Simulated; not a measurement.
The plutonium ion Pu3+, 91 electrons, occupied as [Rn] 5f5 (the NIST ground configuration). Calculated with a radial shooting solver on a logarithmic mesh with Libxc functionals: scalar-relativistic Kohn-Sham, r2SCAN, spin-polarised, spherical densities, finite nucleus; open shells are filled with parallel spins first (spin-orbit coupling, left out, can overturn this in heavy ions); meta-GGA in the generalised Kohn-Sham scheme; Fermi nuclear charge, rms radius 5.8948 fm.

Local quantities along the radius. ELF = 1/(1 + alpha^2) is the electron localisation function; alpha = (tau - tau_W)/tau_unif compares the Pauli kinetic energy density with that of the uniform gas (summed over spins). tau is taken from the large components.

```
   r/bohr * ELF (the largest magnitude, 0.999, reaches the edge; | marks zero)
 0.001334 |                                                      *
 0.001554 |                                                      *
 0.001809 |                                                      *
 0.002106 |                                                      *
 0.002451 |                                                      *
 0.002854 |                                                      *
 0.003322 |                                                      *
 0.003867 |                                                      *
 0.004502 |                                                      *
 0.005241 |                                                     *
 0.006151 |                                                     *
  0.00716 |                                                    *
 0.008336 |                                                  *
 0.009704 |                                              *
   0.0113 |                                       *
  0.01315 |                              *
  0.01531 |                      *
  0.01782 |                  *
  0.02075 |                  *
  0.02416 |                       *
  0.02812 |                               *
  0.03274 |                                     *
  0.03811 |                                        *
  0.04437 |                                       *
  0.05165 |                                 *
  0.06013 |                        *
     0.07 |                   *
   0.0815 |                    *
  0.09487 |                             *
   0.1104 |                                    *
   0.1286 |                                      *
   0.1497 |                               *
   0.1743 |                    *
   0.2029 |                *
   0.2362 |                         *
   0.2749 |                                    *
   0.3201 |                                      *
   0.3726 |                                 *
   0.4338 |                      *
    0.505 |                *
   0.5879 |                       *
   0.6844 |                                 *
   0.8032 |                                 *
    0.935 |                           *
    1.089 |                     *
    1.267 |                       *
    1.475 |                             *
    1.717 |                                 *
    1.999 |                               *
    2.328 |                       *
     2.71 |           *
    3.154 |  *
    3.672 |*
    4.275 *
    4.977 *
    5.794 *
```

On this mesh the ELF has minima near r = 0.018, 0.070, 0.20, 0.50, 1.1 bohr, which separate the shells, and maxima near 0.038 (0.74), 0.13 (0.70), 0.32 (0.72), 0.80 (0.63), 1.7 (0.61).

Timing: the calculation behind this took 0.42 s of wall time on one thread (processor not recorded).
